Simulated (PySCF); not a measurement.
Geometry:
```json
{"atom": "Ga1", "x (Å)": "0.002", "y (Å)": "-0.005", "z (Å)": "-0.517"}
{"atom": "P2", "x (Å)": "0.000", "y (Å)": "-0.016", "z (Å)": "2.111"}
{"atom": "H3", "x (Å)": "0.650", "y (Å)": "1.040", "z (Å)": "2.803"}
{"atom": "H4", "x (Å)": "0.589", "y (Å)": "-1.092", "z (Å)": "2.828"}
{"atom": "H5", "x (Å)": "-1.227", "y (Å)": "0.028", "z (Å)": "2.826"}
{"atom": "C6", "x (Å)": "1.977", "y (Å)": "0.006", "z (Å)": "-0.764"}
{"atom": "H7", "x (Å)": "2.201", "y (Å)": "-0.048", "z (Å)": "-1.843"}
{"atom": "H8", "x (Å)": "2.467", "y (Å)": "-0.861", "z (Å)": "-0.292"}
{"atom": "H9", "x (Å)": "2.450", "y (Å)": "0.924", "z (Å)": "-0.381"}
{"atom": "C10", "x (Å)": "-0.996", "y (Å)": "1.703", "z (Å)": "-0.750"}
{"atom": "H11", "x (Å)": "-1.035", "y (Å)": "1.953", "z (Å)": "-1.824"}
{"atom": "H12", "x (Å)": "-0.510", "y (Å)": "2.551", "z (Å)": "-0.241"}
{"atom": "H13", "x (Å)": "-2.037", "y (Å)": "1.634", "z (Å)": "-0.396"}
{"atom": "C14", "x (Å)": "-0.982", "y (Å)": "-1.712", "z (Å)": "-0.798"}
{"atom": "H15", "x (Å)": "-1.977", "y (Å)": "-1.710", "z (Å)": "-0.326"}
{"atom": "H16", "x (Å)": "-0.423", "y (Å)": "-2.587", "z (Å)": "-0.430"}
{"atom": "H17", "x (Å)": "-1.139", "y (Å)": "-1.862", "z (Å)": "-1.880"}
```

Geometry: PBE0-D3(BJ)/def2-SVP; GIAO shifts from PySCF 2.14, gas phase, non-relativistic, averaged over equivalent atoms.

At PBE0/pcSseg-1 (pcSseg-2 on Ga) (198 basis functions, 35 s wall time on 1 thread of an Intel Xeon Platinum 8488C, shared host):
```json
{"atoms": "Ga1", "δ (ppm)": "499.3"}
{"atoms": "P2", "δ (ppm)": "-221.9"}
{"atoms": "H3/H4/H5", "δ (ppm)": "2.95"}
{"atoms": "H7/H8/H9/H11/H12/H13/H15/H16/H17", "δ (ppm)": "-0.30"}
{"atoms": "C6/C10/C14", "δ (ppm)": "-7.0"}
```

Shifts are taken against calculated references (same method and geometry level): [Ga(H2O)6]3+ for 71Ga (σ = 1817.03 ppm); 31P (σ = 310.13 ppm) against H3PO4; TMS for 1H (σ = 31.27 ppm), 13C (σ = 184.41 ppm).

Predict the values at PBE/pcSseg-1 (pcSseg-2 on Ga) on the same geometry.

## Answers


```
                           atoms  δ at PBE/pcSseg-1 (pcSseg-2 on Ga)  change
                             Ga1                               509.7   +10.4
                              P2                              -224.8    -2.9
                        H3/H4/H5                                2.93   -0.02
H7/H8/H9/H11/H12/H13/H15/H16/H17                               -0.23   +0.07
                      C6/C10/C14                                -5.8    +1.2
```

Referencing at the same level of theory: [Ga(H2O)6]3+ for 71Ga (σ = 1747.17 ppm); H3PO4 for 31P (σ = 295.64 ppm); 1H (σ = 31.20 ppm), 13C (σ = 180.03 ppm) vs TMS.

The largest change is at Ga1 (Ga bonded to 3 C, P). Cost: 198 basis functions, 33 s wall time on 1 thread of an Intel Xeon Platinum 8488C, shared host.

Relativistic effects, spin–orbit coupling among them, are left out; they matter for Ga and for the light atoms bonded to it. Experimental scales use liquid or dissolved standards, which lie at an offset from isolated H3PO4.
